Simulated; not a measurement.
Reactions of AlFH4OSSi (`[F][Al]([SH])[O][SiH3]`).

Isolated molecules relaxed with PBE0-D4/def2-TZVP; ΔE leaves out vibrations. CCSD(T)/CBS adds triple-zeta CCSD(T) − MP2 to the extrapolated MP2 energy (def2 sets, frozen cores). This one scheme is used for every species. DFT in def2-TZVPP. For Mg outer-core shells are correlated without core-valence functions, which leaves a few kJ/mol of doubt a bond. Each species was taken in one conformer, which may not be the lowest. Close contacts that the SMILES don't draw, and that count in the energies: H···Al 2.02 Å in `B[NH][Al]([F])[SH]`.

```json
{"reaction": "`[F][Al]([SH])[O][SiH3]` + `OB(Cl)C=S` → `[OH][Al]([F])[O][SiH3]` + `S=CB(S)Cl`", "CCSD(T)/CBS(def2) (kJ/mol)": "49"}
{"reaction": "`[F][Al]([SH])[O][SiH3]` + `BN[SiH2]OC` → `B[NH][Al]([F])[SH]` + `CO[SiH2]O[SiH3]`", "CCSD(T)/CBS(def2) (kJ/mol)": "?"}
{"reaction": "`[F][Al]([SH])[O][SiH3]` + `NB(Cl)CF` → `[NH2][Al]([F])[SH]` + `FCB(Cl)O[SiH3]`", "CCSD(T)/CBS(def2) (kJ/mol)": "50"}
{"reaction": "`[F][Al]([SH])[O][SiH3]` + NH₃ → `[NH2][Al]([F])[SH]` + silanol", "CCSD(T)/CBS(def2) (kJ/mol)": "?"}
{"reaction": "`[F][Al]([SH])[O][SiH3]` + `OB(O)F` → `OB(F)O[SiH3]` + `[OH][Al]([F])[SH]`", "CCSD(T)/CBS(def2) (kJ/mol)": "21"}
{"reaction": "`[F][Al]([SH])[O][SiH3]` + `[BH2][Al]([CH3])[CH3]` → `[CH3][Al]([CH3])[BH][SiH3]` + `[OH][Al]([F])[SH]`", "CCSD(T)/CBS(def2) (kJ/mol)": "113"}
{"reaction": "`[F][Al]([SH])[O][SiH3]` + `N=CC=O` → `N=[CH][Al]([F])[SH]` + `O=CO[SiH3]`", "CCSD(T)/CBS(def2) (kJ/mol)": "?"}
{"reaction": "`[F][Al]([SH])[O][SiH3]` + `CCB(F)F` → `[F][Al]([F])[O][SiH3]` + `CCB(F)S`", "CCSD(T)/CBS(def2) (kJ/mol)": "16"}
{"reaction": "`[F][Al]([SH])[O][SiH3]` + `C[O][MgH]` → `[MgH][O][SiH3]` + `C[O][Al]([F])[SH]`", "CCSD(T)/CBS(def2) (kJ/mol)": "-12"}
{"reaction": "`[F][Al]([SH])[O][SiH3]` + H₂ → `[F][AlH][SH]` + silanol", "CCSD(T)/CBS(def2) (kJ/mol)": "140"}
```

(1) Fill in the missing values. (Estimate.)

Largest T1 diagnostic: 0.016, for `O=CO[SiH3]`.

## Answers

(1) The calculation gave: `[F][Al]([SH])[O][SiH3]` + `BN[SiH2]OC` → `B[NH][Al]([F])[SH]` + `CO[SiH2]O[SiH3]`: +12.7 kJ/mol; `[F][Al]([SH])[O][SiH3]` + NH₃ → `[NH2][Al]([F])[SH]` + silanol: +68.9 kJ/mol; `[F][Al]([SH])[O][SiH3]` + `N=CC=O` → `N=[CH][Al]([F])[SH]` + `O=CO[SiH3]`: +130.0 kJ/mol.

Wall times of runs on species here (2 to 15 atoms): PBE0-D4/def2-TZVPP single point (28 runs), 0.05 to 6 s each on 2 to 4 threads; PBE0-D4/def2-TZVP relaxation (28 runs), 0.15 s to 2.5 min each on 2 to 4 threads, plus one NVIDIA H100 GPU for one of the runs; CCSD(T)/def2-TZVPP single point (28 runs), 0.1 s to 7.2 min each on 2 to 4 threads, plus one NVIDIA H100 GPU for one of the runs; PBE0-D4/def2-TZVP vibrational analysis (24 runs), 0.15 s to 4.2 min each on 2 to 4 threads. They ran on various AMD EPYC, Arm Neoverse and Intel Xeon processors (where recorded). Some hosts and some GPUs were shared with other jobs. The program was a development build.
